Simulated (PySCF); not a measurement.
C4H9F. Atoms are numbered in the order given.

```xyz
14

C      1.5454    -1.2097    -0.6108
C      0.6865     0.0443    -0.7748
C     -0.1839     0.3721     0.4370
C     -1.2784    -0.6410     0.7299
F     -0.7874     1.6174     0.2102
H      2.2050    -1.3579    -1.4885
H      0.9291    -2.1257    -0.5049
H      2.1972    -1.1413     0.2854
H      1.3319     0.9286    -0.9608
H      0.0226    -0.0490    -1.6619
H      0.4695     0.4888     1.3351
H     -0.8504    -1.6266     1.0004
H     -1.9059    -0.2948     1.5741
H     -1.9297    -0.7733    -0.1583
```

Geometry: PBE-D3(BJ)/def2-SVP. One conformer was computed; it need not be the lowest.

Calculation: PBE/def2-TZVP run with PySCF.

ESP charges are fitted to the potential on shells at 1.4 to 2.0 van der Waals radii. Atomic charges (e):

```
atom    IAO  meta-Löwdin  ESP fit  Löwdin
----  -----  -----------  -------  ------
C1    -0.42        -0.34    -0.35   -0.32
C2    -0.27        -0.21     0.00   -0.29
C3     0.19         0.21     0.42   -0.38
C4    -0.44        -0.36    -0.50   -0.30
F5    -0.33        -0.32    -0.31    0.10
H6     0.15         0.12     0.10    0.13
H7     0.14         0.11     0.09    0.12
H8     0.14         0.11     0.08    0.12
H9     0.15         0.12     0.02    0.14
H10    0.14         0.11     0.04    0.14
H11    0.13         0.10     0.00    0.14
H12    0.15         0.12     0.12    0.13
H13    0.15         0.12     0.14    0.13
H14    0.15         0.12     0.14    0.13
```

Give the Mayer and Wiberg (Löwdin basis) orders of the bonds. (Estimate from the structure and the level; the computed values follow.)


```tsv
bond	Mayer	Wiberg
C1–C2	0.98	1.30
C2–C3	0.99	1.20
C3–C4	0.99	1.28
C3–F5	1.04	1.59
C1–H6	0.96	0.90
C1–H7	0.97	0.90
C1–H8	0.96	0.90
C2–H9	0.95	0.84
C2–H10	0.95	0.84
C3–H11	0.95	0.83
C4–H12	0.95	0.89
C4–H13	0.96	0.90
C4–H14	0.96	0.90
```
